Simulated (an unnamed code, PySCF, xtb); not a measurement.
Isomers of CH8Si3. Isolated molecules, 0 K electronic values unless said otherwise. One relaxed conformer stands for each flexible species; it need not be the lowest. Strings in code marks are SMILES.

Quantity: electronic energy of isomers of CH8Si3 relative to `C1[SiH2][SiH2][SiH2]1`, in kcal/mol. The restricted reference of `[SiH2]=C[SiH2][SiH3]`, `C=[SiH][SiH2][SiH3]`, `[SiH3]/C=[SiH]\[SiH3]`, `C/[SiH]=[SiH]\[SiH3]` and `[SiH2]=[SiH]C[SiH3]` is unstable towards unrestricted orbitals.

Level 1: ωB97X-D3(BJ)/def2-TZVP // PBE0-D3(BJ)/def2-TZVP (PySCF)
Level 2: frozen-core MP2/cc-pVTZ // PBE0-D3(BJ)/def2-TZVP (unnamed code)
Level 3: HF/cc-pVTZ // PBE0-D3(BJ)/def2-TZVP (unnamed code)
Level 4: GFN2-xTB (xtb)

| species | level 1 | level 2 | level 3 | level 4 |
|---|---|---|---|---|
| `C[SiH]1[SiH2][SiH2]1` | 14.5 | 14.2 | 16.2 | 28.8 |
| `[SiH3]/C=[SiH]\[SiH3]` | 31.9 | 26.9 | 26.4 | 8.12 |
| `[SiH3][Si@@H]1C[SiH2]1` | 21.9 | 19.2 | 20.6 | 18.5 |
| `[SiH2]=[SiH]C[SiH3]` (Si–Si–C–Si torsion 71°) | 34.9 | 29.2 | 31.7 | 15.3 |
| `C/[SiH]=[SiH]\[SiH3]` | 27.8 | 24.6 | 26.4 | 15.4 |
| `[SiH2]=C([SiH3])[SiH3]` | 27.8 | 20.4 | 20.1 | 2.91 |
| `[SiH2]=C[SiH2][SiH3]` (Si–C–Si–Si torsion 0°) | 34.7 | 29.4 | 29.1 | 11.3 |
| `C=[SiH][SiH2][SiH3]` (C–Si–Si–Si torsion 111°) | 34.6 | 31.4 | 30.6 | 18.9 |
